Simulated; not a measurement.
Values are calculated unless marked as measured or tabulated.
Species: Rn85+. Configuration: 1s1. Level of theory: non-relativistic Kohn-Sham, LB94 model potential, spin-polarised, spherical densities, point nucleus; open shells are filled with parallel spins first (spin-orbit coupling, left out, can overturn this in heavy ions); relativity is left out, which matters for an element this heavy (a radial shooting solver on a logarithmic mesh with Libxc functionals).

Radial electron density D(r) = 4 pi r^2 rho(r):

r (bohr)   D(r) (e/bohr)
0.0007295          1.194
0.0007903          1.386
0.0008493          1.585
0.00092            1.837
0.0009887          2.097
0.001071           2.426
0.001151           2.763
0.001247           3.190
0.00134            3.625
0.001452           4.173
0.00156            4.731
0.001676           5.355
0.001816           6.135
0.001952           6.922
0.002114           7.899
0.002272           8.878
0.002461           10.09
0.002645           11.28
0.002865           12.75
0.003079           14.19
0.003336           15.94
0.003585           17.63
0.003883           19.66
0.004173           21.60
0.004485           23.64
0.004858           26.02
0.005221           28.23
0.005656           30.74
0.006078           33.02
0.006584           35.51
0.007075           37.69
0.007665           39.97
0.008237           41.83
0.008923           43.63
0.009589           44.93
0.01031            45.88
0.01116            46.45
0.012              46.48
0.013              45.94
0.01397            44.90
0.01513            43.14
0.01626            41.03
0.01761            38.15
0.01893            35.14
0.0205             31.45
0.02204            27.92
0.02387            23.90
0.02565            20.32
0.02757            16.88
0.02986            13.35
0.03209            10.51
0.03477            7.791
0.03736            5.760
0.04047            3.959
0.04349            2.720
0.04712            1.713
0.05063            1.080
0.05485           0.6142
0.05895           0.3509
0.06386           0.1771
0.06862          0.09013

D(r) has 1 maximum, at r = 0.0116 bohr.

The run behind this took 0.03 s on one thread (processor not recorded).
